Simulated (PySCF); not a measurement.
Several structures and their simulated spectra, in scrambled order.

A. `O[Si@H](C)[Si@@](C)(F)O[SiH3]`
B. `InChI=1S/C7H9F/c1-4-2-5-3-6(5)7(4)8/h5-6H,2-3H2,1H3/t5-,6+/m0/s1`
C. `C=C(C)[C@@H]1O[Si@H](Cl)OC1=O`
D. `CC1=CC(F)=C[Si]1(F)F`

Spectrum 1. ¹H NMR (300 MHz, computed): δ 6.37 (m, 1H), 4.32 (m, 1H), 2.02 (s, 3H). ¹³C{¹H} NMR (computed): δ 187.0 (C), 152.4 (C), 144.2 (CH), 89.8 (CH), 20.9 (CH3).

Spectrum 2. ¹H NMR (300 MHz, computed): δ 5.52 (m, 1H), 5.23 (s, 3H), 0.75 (br s, 1H), 0.36 (m, 3H), 0.23 (d, 3H). ¹³C{¹H} NMR (computed): δ 3.1 (CH3), 1.4 (CH3).

Spectrum 3. ¹H NMR (300 MHz, computed): δ 5.54 (m, 1H), 5.48 (m, 1H), 5.38 (s, 1H), 4.64 (s, 1H), 2.26 (s, 3H). ¹³C{¹H} NMR (computed): δ 174.0 (C), 151.1 (C), 116.7 (CH2), 80.7 (CH), 23.1 (CH3).

Spectrum 4. ¹H NMR (300 MHz, computed): δ 2.55 (m, 1H), 2.20 (m, 1H), 1.84 (m, 1H), 1.65 (s, 3H), 1.59 (m, 1H), 0.83 (m, 1H), 0.04 (m, 1H). ¹³C{¹H} NMR (computed): δ 171.5 (C), 114.5 (C), 39.5 (CH2), 24.7 (CH), 19.3 (CH2), 14.9 (CH), 13.3 (CH3).

PySCF 2.14.0 with density-fitted response routines calculation with PBE0/pcSseg-1 with gauge-including orbitals and geometry: GFN2-xTB; relativity neglected, rapidly exchanging positions averaged, a single conformation, no solvent.

Shifts are taken against calculated references (same method and geometry level): ¹H (31.72 ppm) and ¹³C (186.93 ppm) vs TMS. Splittings of carbon signals by F and P are missing where no couplings were computed. Where no couplings were computed, multiplicities follow the n + 1 count of equivalent neighbours, and m marks all less simple cases (inequivalent or close neighbours, rings, F or P nearby). Shifts are as computed. Against solution values, carbons near 30 ppm lie about +3 ppm off and those near 130 ppm about +5 ppm. Of 1211 compounds with measured shifts, 218 miss one by over three times the rms of a fit or turn the order of signals round; such compounds aren't used in these exercises. OH and NH positions are gas-phase values without hydrogen bonding to other molecules.

Q: Which spectrum belongs to which compound?

A: 1–D, 2–A, 3–C, 4–B.

- Spectrum 1 (D): 5 ¹³C signals; δC 152.4 is a fully substituted alkene carbon; δC 144.2 is an alkene CH.
- Spectrum 2 (A): 2 ¹³C signals; δC 3.1 is a methyl carbon bonded to Si; δC 1.4 is a methyl carbon bonded to Si.
- Spectrum 3 (C): 5 ¹³C signals; δC 151.1 is a fully substituted alkene carbon; δC 116.7 is a terminal =CH2 carbon.
- Spectrum 4 (B): 7 ¹³C signals; δC 114.5 is a fully substituted alkene carbon; δC 39.5 is an allylic sp3 CH2.

Timing: 4 timed runs behind this (PBE0/pcSseg-1 NMR shielding; inputs of 14 to 19 atoms) took 24 to 89 s of wall time each, on one thread of Arm Neoverse N1 or Arm Neoverse V1 (where recorded). Some hosts were shared with other jobs, which can slow a run.
